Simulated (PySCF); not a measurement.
# Core binding energy against partial charge

Compound: AlMe2(S2COMe), C4H9AlOS2.
Cartesian coordinates in Å at the PBE0-D3(BJ)/def2-SVP level; atoms count from 1:
```
atom  x, y, z in Å
Al1    1.1738    0.3488    0.5243
C2     1.2881    0.3658    2.4769
H3     0.2965    0.4554    2.9479
H4     1.9041    1.2080    2.8351
H5     1.7557   -0.5586    2.8565
C6     2.6998    0.2753   -0.6976
H7     2.3807    0.2340   -1.7512
H8     3.3227   -0.6142   -0.5023
H9     3.3530    1.1569   -0.5825
S10   -0.5274    1.8007   -0.2737
C11   -1.2983    0.3144   -0.5831
O12   -2.4909    0.3695   -1.1204
C13   -3.1977   -0.8281   -1.4085
S14   -0.5354   -1.1644   -0.2057
H15   -4.1509   -0.5137   -1.8485
H16   -2.6311   -1.4470   -2.1202
H17   -3.3711   -1.4032   -0.4867
```

Binding energies: delta-SCF UKS SCAN, pcX-2 on the ionised atom, pcseg-1 elsewhere, spin-free X2C in PySCF. Charges: PBE0/pcSseg-1 (pcSseg-2 on Al) ground-state density, for the ionised atom.

```json
{"atom": "C2", "environment": "carbon bonded to Al and 3 H", "C 1s (eV)": "289.22", "Mulliken (e)": "-0.647", "IAO (e)": "-0.801", "Hirshfeld (e)": "-0.287", "ESP (e)": "-0.950"}
{"atom": "C13", "environment": "carbon bonded to O and 3 H", "C 1s (eV)": "293.04", "Mulliken (e)": "-0.057", "IAO (e)": "-0.215", "Hirshfeld (e)": "-0.024", "ESP (e)": "-0.044"}
{"atom": "C11", "environment": "carbon bonded to O and 2 S", "C 1s (eV)": "293.93", "Mulliken (e)": "+0.023", "IAO (e)": "+0.037", "Hirshfeld (e)": "+0.098", "ESP (e)": "+0.096"}
```

**Question.** Give the correlation coefficient and slope of binding energy on charge for each scheme.

**Answer.** ESP: r = 1.00, slope 4.4 eV per e; Mulliken: r = 1.00, slope 6.8 eV per e; IAO: r = 0.99, slope 5.8 eV per e; Hirshfeld: r = 0.99, slope 12.6 eV per e. On 3 points no scheme stands out.

**Question.** The point-charge model writes a binding energy as kq + V + constant, with V the potential of the other atoms' charges at the site. What does it give with the IAO charges?

**Answer.** V = Σ 14.40 eV Å × q/r over all other atoms: +9.71 eV at C2, +3.90 eV at C13, -1.71 eV at C11. Fitting binding energy − V to q gives k = 18.8 eV per e and leaves an rms residual of 0.76 eV, against 0.24 eV for the fit on q alone. The model has no term for differences in relaxation between sites.

Spin contamination (⟨S²⟩ against 0.75 for a pure doublet) is marked for C 1s of C11 (0.90), which makes this value less certain. The structure is a single PBE0-D3(BJ)/def2-SVP conformer in the gas phase; no vibrational or solvent corrections.

Time and hardware: of two timed runs behind this (inputs of 17 atoms), the shorter needed 39 s of wall time and the longer 91 s, on one thread of Arm Neoverse V2. For example: PBE0/pcSseg-1 Al:pcSseg-2 NMR shielding, 39 s. The hosts were shared, so the times are rough.
